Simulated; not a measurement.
Zn+, 29 electrons, occupied as [Ar] 3d10 4s1. Method: scalar-relativistic Kohn-Sham, exchange-only PBE, spin-unpolarised, spherical densities, finite nucleus; Fermi nuclear charge, rms radius 3.9283 fm; computed with a radial shooting solver on a logarithmic mesh with Libxc functionals.

Unscreened Slater integrals over Kohn-Sham orbitals (hartree). Empty in this configuration: 4p.

integral      value
F0(4s,4s)   0.37077
F0(4s,3d)   0.47259
G2(4s,3d)  0.054385
F0(4s,3p)   0.48283
G1(4s,3p)  0.025366
F0(4s,3s)   0.48434
G0(4s,3s)  0.018215
F0(4s,4p)   0.31381
G1(4s,4p)   0.19504
F0(3d,3d)    1.0458
F2(3d,3d)   0.47186
F4(3d,3d)   0.29139
F0(3d,3p)    1.1433
F2(3d,3p)   0.53075
G1(3d,3p)   0.65521
G3(3d,3p)   0.39560
F0(3d,3s)    1.1654
G2(3d,3s)   0.49470
F0(3d,4p)   0.36468
F2(3d,4p)  0.066690
G1(3d,4p)  0.029777
G3(3d,4p)  0.023191
F0(3p,3p)    1.2679
F2(3p,3p)   0.63152
F0(3p,3s)    1.2942
G1(3p,3s)   0.85496
F0(3p,4p)   0.36955
F2(3p,4p)  0.050088
G0(3p,4p)  0.011268
G2(3p,4p)  0.012587
F0(3s,3s)    1.3228
F0(3s,4p)   0.37027
G1(3s,4p)  0.012639
F0(4p,4p)   0.27799
F2(4p,4p)   0.14276

The run behind this took 0.1 s (wall time) on one thread (processor not recorded).
